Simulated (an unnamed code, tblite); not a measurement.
Cost and result up the ladder for diborane mono Et (C2H10B2) (14 atoms). Charge 0, multiplicity 1. Geometry: PBE-D4/def2-SVP.

```
atom    x (Å)    y (Å)    z (Å)
  B1   0.4618   0.8057  -0.5148
  C2   0.1692   0.5726   1.0243
  C3  -0.5288  -0.7232   1.4474
  H4   1.0127   1.8236  -0.8895
  H5  -0.6501   0.6476  -1.2836
  B6   0.0332  -0.3508  -1.8104
  H7  -0.5191  -1.3945  -1.5354
  H8   0.3084  -0.0618  -2.9548
  H9   1.1264  -0.2387  -1.0803
 H10  -0.4087   1.4593   1.3756
 H11   1.1453   0.6801   1.5528
 H12   0.0561  -1.6189   1.1524
 H13  -0.6805  -0.7755   2.5450
 H14  -1.5260  -0.8256   0.9714
```

The unnamed code on 4 threads of Arm Neoverse V2 on a shared host; xTB runs through tblite. Times are rough, summed over both states, and most runs start from the orbitals of an earlier one. PBE0-D4/def2-TZVP serves as the yardstick here, not as an exact answer. The other state is a triplet.

The xTB rows come from tblite.

xTB has no spin-polarisation term.

```tsv
level	functions	wall time	vertical triplet (eV)	difference from PBE0-D4/def2-TZVP (eV)
GFN2-xTB	26	-	5.88	-0.29
GFN1-xTB	36	-	6.43	0.26
PBE-D4/def2-TZVP	184	4 s	5.64	-0.53
PBE0-D4/def2-TZVP (with forces)	184	6.1 s	6.17	0.00
r2SCAN-D4/def2-TZVP	184	8 s	5.83	-0.33
```
